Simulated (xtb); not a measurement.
xtb input (GFN-FF):

```bash
xtb mol.xyz --gfnff --opt tight --chrg 0 --uhf 0
```
mol.xyz:
```
3

Ge    -0.00240866    -0.00173413     1.02787132
Br     1.02520451    -1.51961699    -0.47004929
Br    -1.02300231     1.52120248    -0.46971877
```

Output:

```
           -------------------------------------------------
          |                Calculation Setup                |
           -------------------------------------------------

          ==================== Thresholds ====================
          CN  :   150.00000
          rep :   500.00000
          disp:  2500.00000
          HB1 :   250.00000
          HB2 :   450.00000

          Pauling EN used:
          Z :32  EN :  2.01
          Z :35  EN :  2.96
          electric field strengths (au): 0.000

           -------------------------------------------------
          |           Force Field Initialization            |
           -------------------------------------------------

          distances ...
          ----------------------------------------
          generating topology and atomic info file ...
          pair mat ...
          computing topology distances matrix with Floyd-Warshall algo ...
          making topology EEQ charges ...
          #fragments for EEQ constrain: 1
          ----------------------------------------
          generating topology and atomic info file ...
          pair mat ...
          computing topology distances matrix with Floyd-Warshall algo ...
          making topology EEQ charges ...
          #fragments for EEQ constrain: 1
          rings ...
          # BATM   0
          # H in HB   0

  atom   neighbors  erfCN metchar sp-hybrid imet pi  qest     coordinates
    1  Ge      2    1.90   0.02         2    0    0   0.213   -0.004552   -0.003277    1.942395
    2  Br      1    0.98   0.00         0    0    0  -0.107    1.937356   -2.871660   -0.888264
    3  Br      1    0.98   0.00         0    0    0  -0.107   -1.933194    2.874656   -0.887640

          #atoms :   3
          #bonds :   2
          #angl  :   1
          #tors  :   0
          #nmol  :   1
          #optfrag :   1
           -------------------------------------------------
          |                   G F N - F F                   |
          |          A general generic force-field          |
          |                  Version 1.0.3                  |
           -------------------------------------------------
          Number of HB bonds (bound hydrogen)     0
          Number of HB bonds (unbound hydrogen)   0
          Number of XB bonds                      0

 E+G (total)                   0 d,  0 h,  0 min,  0.000 sec
 distance/D3 list               ...        0 min,  0.000 sec (  2.011%)
 non bonded repulsion           ...        0 min,  0.000 sec ( 15.937%)
[...]
     iter. time                 ...        0 min,  0.000 sec
 * total energy  :    -0.1091312 Eh     change       -0.4193255E-06 Eh
   gradient norm :     0.0000039 Eh/α   predicted    -0.2806479E-06 ( -33.07%)
   displ. norm   :     0.0001637 α      lambda        0.3059814E-08
   maximum displ.:     0.0001612 α      in ANC's #1, #2, #3, ...

   *** GEOMETRY OPTIMIZATION CONVERGED AFTER 6 ITERATIONS ***

------------------------------------------------------------------------
 total energy gain   :        -0.0033641 Eh       -2.1110 kcal/mol
 total RMSD          :         0.1102335 a0        0.0583 Å
 total power (kW/mol):        -1.4720918 (step)-7268.2132 (real)
------------------------------------------------------------------------

 ANCopt (total)                0 d,  0 h,  0 min,  0.001 sec
 optimizer setup                ...        0 min,  0.000 sec (  9.478%)
 model hessian                  ...        0 min,  0.000 sec (  9.241%)
 ANC generation                 ...        0 min,  0.000 sec (  8.259%)
 coordinate transformation      ...        0 min,  0.000 sec (  3.003%)
 single point calculation       ...        0 min,  0.000 sec ( 18.014%)
 optimization log               ...        0 min,  0.000 sec ( 14.526%)
 hessian update                 ...        0 min,  0.000 sec (  2.040%)
 rational function              ...        0 min,  0.000 sec ( 14.102%)

================
 final structure:
================
3
 xtb: 6.7.1
Ge          -0.00223029084272       -0.00160538166582        0.95169011578130
Br           1.00980157191364       -1.49694617916135       -0.43195632611333
Br          -1.00777774107093        1.49840292082716       -0.43163052966798

 Bond Distances (Angstroems)
 ---------------------------
Ge1-Br2=2.2748       Ge1-Br3=2.2748       Br2-Ge1=2.2748       Br3-Ge1=2.2748
 Br Ge Rav=2.2748 sigma=0.0000  Rmin=2.2748  Rmax=2.2748     2

 selected bond angles (degree)
 --------------------
Br3-Ge1-Br2=105.08

 selected dihedral angles (degree)
 ---------------------------------

           -------------------------------------------------
          |                Final Singlepoint                |
           -------------------------------------------------
         :::::::::::::::::::::::::::::::::::::::::::::::::::::
         ::                     SUMMARY                     ::
         :::::::::::::::::::::::::::::::::::::::::::::::::::::
         :: total energy              -0.109131167845 Eh    ::
         :: gradient norm              0.000003891833 Eh/a0 ::
         ::.................................................::
         :: bond energy               -0.113841094950 Eh    ::
         :: angle energy               0.000689427663 Eh    ::
         :: torsion energy             0.000000000000 Eh    ::
         :: repulsion energy           0.019757059520 Eh    ::
         :: electrostat energy        -0.013997727759 Eh    ::
         :: dispersion energy         -0.001738832319 Eh    ::
         :: HB energy                  0.000000000000 Eh    ::
         :: XB energy                  0.000000000000 Eh    ::
         :: bonded atm energy          0.000000000000 Eh    ::
         :: external energy            0.000000000000 Eh    ::
         :: add. restraining           0.000000000000 Eh    ::
         :: total charge               0.000000000000 e     ::
         :::::::::::::::::::::::::::::::::::::::::::::::::::::

           -------------------------------------------------
          |                Property Printout                |
           -------------------------------------------------

molecular dipole:
                 x           y           z       tot (Debye)
 q only:       -0.001      -0.001       0.613       1.558
           -------------------------------------------------
          |                Geometry Summary                 |
           -------------------------------------------------

      molecular mass/u    :      232.4346057
   center of mass at/Å    :       -0.0000012      -0.0000008       0.0004960
  moments of inertia/u·Å² :        0.9557587E+02   0.5210807E+03   0.6166565E+03
rotational constants/cm⁻¹ :        0.1763796E+00   0.3235129E-01   0.2733715E-01

 * 2 selected distances

     #   Z          #   Z                                           value/Å
     1  32 Ge       2  35 Br                                      2.2748035 (max)
     1  32 Ge       3  35 Br                                      2.2748027 (min)

 * 1 distinct bonds (by element types)

   Z      Z             #   av. dist./Å        max./Å        min./Å
  32 Ge  35 Br          2     2.2748031     2.2748035     2.2748027

optimized geometry written to: xtbopt.xyz

           -------------------------------------------------
          | TOTAL ENERGY               -0.109131167845 Eh   |
          | GRADIENT NORM               0.000003891833 Eh/α |
           -------------------------------------------------
########################################################################
[WARNING] Runtime exception occurred
-1- gfnff_setup: Could not read topology file.
########################################################################

------------------------------------------------------------------------
------------------------------------------------------------------------
 total:
 SCF:
 ANC optimizer:
Note: The following floating-point exceptions are signalling: IEEE_UNDERFLOW_FLAG IEEE_DENORMAL
normal termination of xtb
```
